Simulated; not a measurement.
Reaction (hydrogenolysis of the Al–N bond): `[NH2][AlH][CH2][GeH3]` + H₂ → `[AlH2][CH2][GeH3]` + NH₃

Gas-phase electronic energies from the program, PBE0-D4/def2-TZVP geometries. CCSD(T)/CBS is the MP2 limit (def2-TZVPP, def2-QZVPP) plus CCSD(T) − MP2 in def2-TZVPP, frozen cores. This one scheme is used for every species. DFT in def2-TZVPP. B3LYP here is the variant with VWN-RPA as its local correlation; programs differ in this. For Ge outer-core shells are correlated without core-valence functions, which leaves a few kJ/mol of doubt a bond. Scalar relativity is left out up to krypton. Each species was taken in one conformer, which may not be the lowest.

| level | ΔE (kJ/mol) | difference from CCSD(T)/CBS |
| --- | --- | --- |
| PBE-D4 | 80.0 | -2.2 |
| r2SCAN-D4 | 86.3 | 4.1 |
| PBE0-D4 | 76.7 | -5.5 |
| ωB97X-V | 78.4 | -3.8 |
| ωB97M-V | 81.3 | -0.9 |
| PBE | 75.4 | -6.8 |
| r2SCAN | 85.0 | 2.8 |
| PBE0 | 72.6 | -9.6 |
| B3LYP | 75.1 | -7.1 |
| HF/def2-TZVPP | 62.4 | -19.8 |
| MP2/def2-TZVPP | 87.5 | 5.3 |
| CCSD/def2-TZVPP | 76.8 | -5.4 |
| CCSD(T)/def2-TZVPP | 80.5 | -1.7 |
| MP2/def2-QZVPP | 88.6 | 6.4 |
| SCS-MP2/def2-QZVPP | 83.3 | 1.1 |
| MP2/CBS(def2) | 89.2 | 7.0 |
| CCSD(T)/CBS | 82.2 | 0 |

Largest T1 diagnostic among the species: 0.011.

The D4 term adds +7.3 kJ/mol with B3LYP and +4.1 kJ/mol with PBE0; it sums over pairs of atoms, weighted by their polarisabilities, and B3LYP, whose exchange is more repulsive, gets the larger term. In def2-TZVPP, CCSD(T) changes the Hartree–Fock value by +18.1 kJ/mol (the triples alone add +3.7 kJ/mol) and MP2 changes it by +25.1 kJ/mol.

CCSD(T)/CBS has its own doubt, a few kJ/mol and more with outer-core shells, so smaller differences from it don't rank the levels.

Wall times of runs on species here (2 to 12 atoms): B97M-V/def2-TZVPP single point (3 runs), 0.15 to 8 s each; r2SCAN-D4/def2-TZVPP single point (4 runs), 0.2 to 5.5 s each; wB97M-V/def2-TZVPP single point (4 runs), 0.15 to 13 s each; CCSD(T)/def2-TZVPP single point (4 runs), 0.1 s to 3.4 min each. They ran on 2 to 4 threads of AMD EPYC 7R13 or Arm Neoverse V2 (where recorded). Some hosts were shared, so the times are rough. The program was a development build.
